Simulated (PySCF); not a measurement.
The scaffold ethynyl-X carries different groups X. Gas-phase values, no solvent. One relaxed conformer stands for each flexible species; it need not be the lowest. Strings in code marks are SMILES.

Delta-SCF ions had no search for a lower state. 

A: X = methoxy (`C#COC`)
B: X = hydroxymethyl (`C#CCO`)
C: X = boryl (`BC#C`)
D: X = mercapto (`SC#C`)
E: X = isocyano (`[C-]#[N+]C#C`)
F: X = cyclopropyl (`C1(CC1)C#C`)

Rank these by vertical ionisation energy (Delta-SCF) (lowest first), as PySCF 2.14.0 with ωB97X-D3(BJ)/def2-TZVP // B3LYP-D3(BJ)/def2-TZVP gives it.

D (9.46 eV), F (9.52 eV), A (9.58 eV), B (10.55 eV), C (10.66 eV), E (11.19 eV)
